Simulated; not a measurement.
Reactions of CH6O3Si2, SMILES `O=CO[SiH2][SiH2]O`.

Isolated molecules relaxed with PBE0-D4/def2-TZVP; ΔE leaves out vibrations. CBS: MP2 limit from def2 TZ/QZ plus the TZ coupled-cluster correction, frozen cores. This one scheme is used for every species. For Se outer-core shells are correlated without core-valence functions, which leaves a few kJ/mol of doubt a bond. Scalar relativity is left out up to krypton. One conformer a species, not always the lowest.

Task: Order these by ΔE at CCSD(T)/CBS, lowest first. (Estimate.)
A. `O=CO[SiH2][SiH2]O` + H₂ → `O=CO[SiH3]` + `O[SiH3]`
B. `O=CO[SiH2][SiH2]O` + `FCCl` → `O[SiH2]C(F)Cl` + `O=CO[SiH3]`
C. `O=CO[SiH2][SiH2]O` + HCl → `O[SiH2][SiH2]Cl` + `O=CO`
D. `O=CO[SiH2][SiH2]O` + PH₃ → `O[SiH2][SiH2]P` + `O=CO`
E. `O=CO[SiH2][SiH2]O` → `O=C(O)O[SiH2][SiH3]`
F. `O=CO[SiH2][SiH2]O` + `[SiH3][SeH]` → `O[SiH2][Se][SiH3]` + `O=CO[SiH3]`
G. `O=CO[SiH2][SiH2]O` + `OCF` → `O[SiH2]OCF` + `O=CO[SiH3]`
H. `O=CO[SiH2][SiH2]O` → `O=CO[SiH3]` + `O[SiH]`

Result: G (-101.6 kJ/mol), F (-73.8 kJ/mol), A (-13.7 kJ/mol), C (-1.7 kJ/mol), B (+15.0 kJ/mol), D (+65.7 kJ/mol), E (+90.2 kJ/mol), H (+187.6 kJ/mol).

Largest T1 diagnostic: 0.016, for `O=CO`.

Wall times of runs on species here: PBE0-D4/def2-TZVP vibrational analysis (11 runs), 0.15 to 93 s each. They ran on 2 to 4 threads of AMD EPYC or Arm Neoverse V2 (where recorded). Some shared hosts; development build.
